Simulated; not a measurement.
A set of 12 reactions (group exchange), with CCSD(T)/CBS values in kJ/mol:

| reaction | ΔE |
| --- | --- |
| `C[CH2][AlH][I]` + `CF` → `F[CH2][AlH][I]` + `CC` | 17.8 |
| `CCCCCC(C)C` + `CCCCCC` → `CCCCCCCCCCC` + `CCC` | 4.2 |
| `C[N](C)[W]([OH])(=[S])=[S]` + CH₄ → `C[N](C)[W]([CH3])(=[S])=[S]` + H₂O | 91.9 |
| `CCCCC(=O)O` + `N[SiH3]` → `N[SiH2]C(=O)O` + `CCCC` | -3.0 |
| `[AlH2][NH][SiH2][SiH3]` + `C#CSCN` → `NC[SiH2][NH][AlH2]` + `C#CS[SiH3]` | -68.3 |
| `[OH][GeH]([OH])[Cl]` + `C/[C]([GeH3])=C\F` → `[OH][GeH]([OH])[GeH3]` + `C/C(Cl)=C/F` | 118.5 |
| `CC(C)C(=O)CC(=O)c1ccccc1` + CH₄ → `CC(=O)CC(=O)c1ccccc1` + `CCC` | 14.6 |
| `[CH3][Al]([OH])[SeH]` + `C[O][GeH2][CH3]` → `C[O][GeH]([CH3])[SeH]` + `[CH3][AlH][OH]` | 56.5 |
| `N=C([SiH3])[TeH]` + `CNC` → `CNC[TeH]` + `N=C[SiH3]` | 24.1 |
| `[NH2][Sn][NH2]` + `CC(C)O[SiH3]` → `[NH2][Sn][O][SiH3]` + `CC(C)N` | -63.2 |
| `C=C[SiH](O)I` + `CF` → `O[SiH](I)CF` + `C=C` | 24.9 |
| `C[SiH2][AlH][F]` + `C1=NC1` → `C[SiH2]C1C=N1` + `[F][AlH2]` | 4.2 |

Program: an electronic-structure code. Geometries: PBE0-D4/def2-TZVP. ΔE: electronic, gas phase. CCSD(T)/CBS is the MP2 limit (def2-TZVPP, def2-QZVPP) plus CCSD(T) − MP2 in def2-TZVPP, frozen cores. This one scheme is used for every species. Double bonds are as drawn, so ΔE can hold a change between cis and trans. Functionals use def2-TZVPP. def2 core potentials past Kr. For Ge, I, Se, Sn, Te, W outer-core shells are correlated without core-valence functions, which leaves a few kJ/mol of doubt a bond. Scalar relativity is left out up to krypton. One conformer a species, not always the lowest.

Give the mean, mean absolute and largest difference (level minus CCSD(T)/CBS, kJ/mol) for: PBE-D4, PBE0-D4, ωB97X-V, ωB97M-V, B2PLYP, PBE, PBE0, HF/def2-TZVPP, MP2/def2-TZVPP, CCSD(T)/def2-TZVPP, MP2/def2-QZVPP, SCS-MP2/def2-QZVPP, MP2/CBS(def2), CCSD/CBS(def2). (An estimate is asked.)

The program gave:
```tsv
level	mean	mean absolute	largest
PBE-D4	1.8	9.2	22.7
PBE0-D4	2.0	5.4	13.5
ωB97X-V	1.1	3.7	14.1
ωB97M-V	-0.4	2.9	9.5
B2PLYP	0.2	3.8	15.7
PBE	1.1	10.5	22.3
PBE0	1.4	6.7	15.0
HF/def2-TZVPP	0.5	8.2	15.8
MP2/def2-TZVPP	0.9	3.9	-8.5
CCSD(T)/def2-TZVPP	1.0	1.5	2.9
MP2/def2-QZVPP	0.2	3.8	-9.6
SCS-MP2/def2-QZVPP	-0.5	2.7	-8.1
MP2/CBS(def2)	-0.1	3.7	-9.8
CCSD/CBS(def2)	-0.7	1.6	-3.5
```

The largest T1 diagnostic in the set is 0.021, for `C[N](C)[W]([OH])(=[S])=[S]` (customary mark 0.02).

CCSD(T)/CBS is a level of theory with its own doubt, and the functionals carry their triple-zeta basis error, so these figures describe this set and don't rank the functionals.

Wall-clock times of runs on species here (3 to 35 atoms): PBE-D4/def2-TZVPP single point (45 runs), 0.25 to 25 s each on 2 to 11 threads, plus one NVIDIA H100 GPU for 9 of the runs; wB97X-V/def2-TZVPP single point (45 runs), 0.5 to 25 s each on 2 to 11 threads, plus one NVIDIA H100 GPU for 9 of the runs; MP2/def2-QZVPP single point (36 runs), 3.5 to 41 s each on 2 to 11 threads, plus one NVIDIA H100 GPU for 11 of the runs; PBE0-D4/def2-TZVP vibrational analysis (29 runs), 0.8 s to 4.1 min each on 2 to 4 threads, plus one NVIDIA H100 GPU for 2 of the runs. They ran on various AMD EPYC, Arm Neoverse and Intel Xeon processors (where recorded). Some hosts and some GPUs were shared, so the times are rough. The program was a development build.
